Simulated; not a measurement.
Reactions of `C[NH][GaH][CH2]F`.

Gas-phase electronic energies from the program, PBE0-D4/def2-TZVP geometries. CBS: MP2 limit from def2 TZ/QZ plus the TZ coupled-cluster correction, frozen cores. This one scheme is used for every species. Functionals use def2-TZVPP. For Ga outer-core shells are correlated without core-valence functions, which leaves a few kJ/mol of doubt a bond. Scalar relativity is left out up to krypton. Each species was taken in one conformer, which may not be the lowest. Close contacts that the SMILES don't draw, and that count in the energies: Al···F 2.00 Å in `FC[S][AlH2]`; Al···F 1.96 Å in `FC[S][AlH][F]`.

| reaction | CCSD(T)/CBS(def2) (eV) |
| --- | --- |
| `C[NH][GaH][CH2]F` + `C=CC(N)=O` → `C=C(C)C(N)=O` + `[NH2][GaH][CH2]F` | -0.52 |
| `C[NH][GaH][CH2]F` + `COCF` → `F[CH2][GaH][F]` + `CNCOC` | ? |
| `C[NH][GaH][CH2]F` + `CCS` → `CC(C)S` + `[NH2][GaH][CH2]F` | -0.49 |
| `C[NH][GaH][CH2]F` + `[AlH2][SH]` → `FC[S][AlH2]` + `C[NH][GaH2]` | 0.16 |
| `C[NH][GaH][CH2]F` + `[F][AlH][SH]` → `FC[S][AlH][F]` + `C[NH][GaH2]` | 0.04 |

Fill in the missing values. (An estimate is asked.)

The calculation gave: `C[NH][GaH][CH2]F` + `COCF` → `F[CH2][GaH][F]` + `CNCOC`: -0.58 eV.

Largest T1 diagnostic: 0.015, for `C=CC(N)=O`.

Wall times of runs on species here (5 to 14 atoms): PBE0-D4/def2-TZVPP single point (14 runs), 1.1 to 4.7 s each; PBE0-D4/def2-TZVP vibrational analysis (13 runs), 23 s to 5.5 min each. They ran on 2 to 4 threads of various AMD EPYC, Arm Neoverse and Intel Xeon processors (where recorded). Some hosts were shared with other jobs. The program was a development build.
